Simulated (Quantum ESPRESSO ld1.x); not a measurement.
All-electron atom: Pa in [Rn] 5f2 6d1 7s2 (the NIST ground configuration).

Method: Dirac Kohn-Sham, HCTH/120, spin-unpolarised, spherical densities, point nucleus; open shells fill j = l - 1/2 first; computed with ld1.x of Quantum ESPRESSO 7.5.

Energy parts (eV):
| part | energy |
|---|---|
| total | -743339 |
| kinetic | 906718 |
| electron-nucleus | -1915039 |
| Hartree | 278173 |
| exchange-correlation | -13191 |

Orbitals (lengths in bohr, moments of r in powers of bohr; r(90%) holds 90 % of the orbital's charge):
| orbital | occ. | eigenvalue (eV) | r(90%) | <r^2> |
|---|---|---|---|---|
| 1s1/2 | 2 | -112767 | 0.0256 | 0.0002697 |
| 2s1/2 | 2 | -20988.5 | 0.0908 | 0.003981 |
| 2p1/2 | 2 | -20230.3 | 0.0788 | 0.002751 |
| 2p3/2 | 4 | -16604.1 | 0.0921 | 0.003917 |
| 3s1/2 | 2 | -5280.95 | 0.221 | 0.02574 |
| 3p1/2 | 2 | -4937.18 | 0.213 | 0.02316 |
| 3p3/2 | 4 | -4103.58 | 0.238 | 0.02930 |
| 3d3/2 | 4 | -3558.97 | 0.213 | 0.02200 |
| 3d5/2 | 6 | -3388.62 | 0.220 | 0.02364 |
| 4s1/2 | 2 | -1336.32 | 0.466 | 0.1197 |
| 4p1/2 | 2 | -1182.11 | 0.470 | 0.1196 |
| 4p3/2 | 4 | -965.580 | 0.521 | 0.1475 |
| 4d3/2 | 4 | -719.746 | 0.530 | 0.1472 |
| 4d5/2 | 6 | -679.734 | 0.545 | 0.1562 |
| 4f5/2 | 6 | -356.309 | 0.557 | 0.1510 |
| 4f7/2 | 8 | -345.965 | 0.565 | 0.1555 |
| 5s1/2 | 2 | -294.414 | 0.963 | 0.5195 |
| 5p1/2 | 2 | -235.075 | 1.01 | 0.5667 |
| 5p3/2 | 4 | -184.486 | 1.12 | 0.6997 |
| 5d3/2 | 4 | -97.8116 | 1.29 | 0.8974 |
| 5d5/2 | 6 | -90.3294 | 1.34 | 0.9557 |
| 6s1/2 | 2 | -45.5432 | 2.14 | 2.543 |
| 6p1/2 | 2 | -28.5655 | 2.44 | 3.220 |
| 6p3/2 | 4 | -20.3333 | 2.80 | 4.208 |
| 7s1/2 | 2 | -4.1409 | 6.14 | 19.75 |
| 5f5/2 | 2 | -2.8203 | 2.60 | 3.158 |
| 6d3/2 | 1 | -2.6048 | 5.15 | 12.65 |
| 6d5/2 | 0 | -2.1456 | 5.57 | 14.61 |
| 5f7/2 | 0 | -2.1019 | 2.73 | 3.484 |

The highest occupied level is 6d3/2 at -2.605 eV. Summed over all electrons, <r^2> = 106.3 bohr^2, which gives a Langevin (diamagnetic) susceptibility term of -84.2 x 10^-6 cm^3/mol.

Run time: the calculation behind this took 1 s of wall time on one thread (processor not recorded).
